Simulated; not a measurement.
Coupled-cluster run, C2H7AlBClO, SMILES `[CH3][Al]([CH3])[O]BCl`.

```yaml
crystal:
  periodic: [false, false, false]
  atoms:
    - {symbol: C, position_ang: [0.093701, -0.368428, -1.958641]}
    - {symbol: Al, position_ang: [0.175291, -0.075460, -0.039449]}
    - {symbol: C, position_ang: [0.412560, -1.438567, 1.324964]}
    - {symbol: O, position_ang: [0.665621, 1.586431, 0.453810]}
    - {symbol: B, position_ang: [-0.422522, 2.225008, 0.768179]}
    - {symbol: Cl, position_ang: [-1.962096, 1.175865, 0.577424]}
    - {symbol: H, position_ang: [-0.588247, -1.185427, -2.212535]}
    - {symbol: H, position_ang: [1.078255, -0.642067, -2.353260]}
    - {symbol: H, position_ang: [-0.236292, 0.523156, -2.498140]}
    - {symbol: H, position_ang: [0.242690, -1.048241, 2.331659]}
    - {symbol: H, position_ang: [-0.267524, -2.281958, 1.173314]}
    - {symbol: H, position_ang: [1.430274, -1.842738, 1.299575]}
    - {symbol: H, position_ang: [-0.601311, 3.337626, 1.147900]}
basis:
  gaussian: {orbitals: def2-TZVPP}
correlation: {method: ccsd_t}
```

```sh
$ dft run in.yaml --threads 2 --pin off --events-out ev --progress --plain --max-ram 20480MiB --backend cuda --devices 0, --max-vram 18GiB
```

Log, shortened:

```
Functional definition: HF
1798 factors; integrals over basis functions are off by at most 1.2e-3 eV
mean field evaluation 1: about -23968.4442 eV, gradient 5.1e1 eV
mean field evaluation 2: about -23968.6557 eV, gradient 5.2e1 eV
mean field evaluation 4: about -23974.2841 eV, gradient 5.4e0 eV
mean field evaluation 8: about -23974.3802 eV, gradient 2.8e-1 eV
mean field evaluation 16: about -23974.3809 eV, gradient 1.2e-6 eV
mean field -23974.38087664 eV, -881.0422467976 hartree, gradient 1.2e-6 eV, S^2 0.000000; 0 other end points of the search recorded, 0 dependent functions left out
14 core orbitals not correlated: weight in the atoms' cores, before any rotation towards them, 1.000 or more for the frozen orbitals, at most 0.000 for the correlated occupied ones
reference -23974.38087664 eV, -881.0422467976 hartree; 17, 17 occupied and 275, 275 virtual orbitals, 1798 factors
second order -26.12139603 eV of doubles, -0.00000000 eV of singles
cycle   1  -26.86168472 eV  change   -7.4e-1 eV  update   1.1e-1
cycle   2  -27.45697247 eV  change   -6.0e-1 eV  update   3.2e-2
cycle   3  -27.59853739 eV  change   -1.4e-1 eV  update   1.7e-2
cycle   4  -27.58801003 eV  change    1.1e-2 eV  update   4.3e-3
cycle   5  -27.58605167 eV  change    2.0e-3 eV  update   2.0e-3
cycle   6  -27.58655642 eV  change   -5.0e-4 eV  update   6.2e-4
cycle   7  -27.58628995 eV  change    2.7e-4 eV  update   2.3e-4
cycle   8  -27.58631946 eV  change   -3.0e-5 eV  update   6.5e-5
cycle   9  -27.58634453 eV  change   -2.5e-5 eV  update   2.3e-5
perturbative correction -1.11909447 eV, -0.0411259633 hartree
Total energy: -24003.08631564 eV, -882.0971522236 hartree
```

Hardware: 2 threads of an AMD EPYC 7R13 on a shared host and a share of an NVIDIA H100 80 GB. Wall time 4.3 s, peak host memory 0.84 GiB.

Correlation energy per correlated electron: -0.844 eV. T1 diagnostic: 0.0119.
